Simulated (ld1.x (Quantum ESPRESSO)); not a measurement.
## Pseudopotential generation for Tm: TM, LDA (PZ), fully relativistic.

ld1.x (Quantum ESPRESSO) 7.5 input, shortened:

```
&input
   title='Tm', zed=69., rel=2, dft='PZ', iswitch=3,
   config='[Xe] 4f13 5d0 6s1.75 6p0.25', rel_dist='average'
 /
 &inputp
   pseudotype=2, tm=.true., lloc=2,
   nlcc=.false.
 /
4
5S  1  0   2.00   0.00  1.80  1.80  0.0
5P  2  1   6.00   0.00  2.20  2.20  0.0
4F  4  3  13.00   0.00  1.15  1.15  0.0
5D  3  2   0.00   0.00  3.75  3.75  0.0
 &test
   configts(1)='4f13 5s2 5p6 5d0 6s1.75 6p0.25'
 /
```

Open shells are filled in proportion to 2j + 1 (rel_dist='average').

Occupied shells without a wave of their own: 6p, 6s. They enter only through the test configuration that unscreens the potential.

All-electron outer shells of the reference configuration (LDA (PZ), scalar-relativistic, ld1.x):

```
shell  level (eV)  outermost node (bohr)  outermost maximum (bohr)
   4p     -326.07                   0.26                      0.49
   4d     -171.86                   0.24                      0.50
   5s      -53.96                   0.59                      1.10
   5p      -27.47                   0.64                      1.26
   6s       -4.28                   1.49                      3.25
   4f       -3.72                      –                      0.49
   6p       -1.37                   1.84                      4.67
   5d       -1.25                   0.72                      2.10
```

Question: Is a potential produced?

Answer: No. ld1.x (Quantum ESPRESSO) 7.5 stopped with "run_pseudo: Errors in PS-KS equation": the pseudo-atom solver did not find the valence states with the expected number of nodes, which is the usual sign of a ghost state. Before that it printed "Warning: n=4, l=3 expected 0 nodes, found 1".

The calculation behind this lasted 0.86 s of wall time on one thread (processor not recorded).
